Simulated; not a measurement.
Reactions of C2H6Cl2SSi2, SMILES `C=C[SiH2]S[SiH](Cl)Cl`.

Gas-phase electronic energies from the program, PBE0-D4/def2-TZVP geometries. CCSD(T)/CBS is the MP2 limit (def2-TZVPP, def2-QZVPP) plus CCSD(T) − MP2 in def2-TZVPP, frozen cores. This one scheme is used for every species. For Ge outer-core shells are correlated without core-valence functions, which leaves a few kJ/mol of doubt a bond. Scalar relativity is left out up to krypton. One conformer a species, not always the lowest.

(1) Order these by ΔE at CCSD(T)/CBS, lowest first. (An estimate is asked.)
A. `C=C[SiH2]S[SiH](Cl)Cl` + `F[Si](F)(Cl)[GeH3]` → `F[Si](F)(Cl)[SiH](Cl)Cl` + `C=C[SiH2][S][GeH3]`
B. `C=C[SiH2]S[SiH](Cl)Cl` + H–F → `F[SiH](Cl)Cl` + `C=C[SiH2]S`
C. `C=C[SiH2]S[SiH](Cl)Cl` + `N[SiH](Cl)Cl` → `C=C[SiH2]N[SiH](Cl)Cl` + `S[SiH](Cl)Cl`
D. `C=C[SiH2]S[SiH](Cl)Cl` + `C=N` → `C=C[SiH2]C=N` + `S[SiH](Cl)Cl`
E. `C=C[SiH2]S[SiH](Cl)Cl` + `N[SiH](O)O` → `O[SiH](O)N[SiH](Cl)Cl` + `C=C[SiH2]S`
F. `C=C[SiH2]S[SiH](Cl)Cl` + CH₄ → `C[SiH](Cl)Cl` + `C=C[SiH2]S`

Largest T1 diagnostic: 0.012, for `C=C[SiH2]C=N`.

## Answers

(1) B (-68.6 kJ/mol), E (-5.3 kJ/mol), C (+11.5 kJ/mol), A (+46.4 kJ/mol), F (+65.2 kJ/mol), D (+86.1 kJ/mol).

Wall times of runs on species here: PBE0-D4/def2-TZVP vibrational analysis (11 runs), 1.2 s to 3.6 min each. They ran on 2 to 4 threads of AMD EPYC 7R13 or Arm Neoverse V1 (where recorded), plus one NVIDIA H100 GPU for one of the runs. Some shared hosts and GPUs; development build.
